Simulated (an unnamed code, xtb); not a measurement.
System: PbI, charge 1, multiplicity 1. SMILES: [I][Pb+]

Atoms: Pb1, I2. Bonds: Pb1-I2.

Optimised bond lengths (Å) and angles (degrees) at several levels: GFN1-xTB with xtb; GFN2-xTB with xtb; SVWN5/def2-TZVP with the unnamed code; PBE/def2-TZVP with the unnamed code; B3LYP-D3(BJ)/def2-TZVP with the unnamed code.

| coordinate | GFN1-xTB | GFN2-xTB | SVWN5/def2-TZVP | PBE/def2-TZVP | B3LYP-D3(BJ)/def2-TZVP |
|---|---|---|---|---|---|
| Pb1-I2 | 2.738 | 2.646 | 2.654 | 2.698 | … |

### Question
Some entries are withheld; supply them.

### Answer

- Pb1-I2, B3LYP-D3(BJ)/def2-TZVP: 2.698
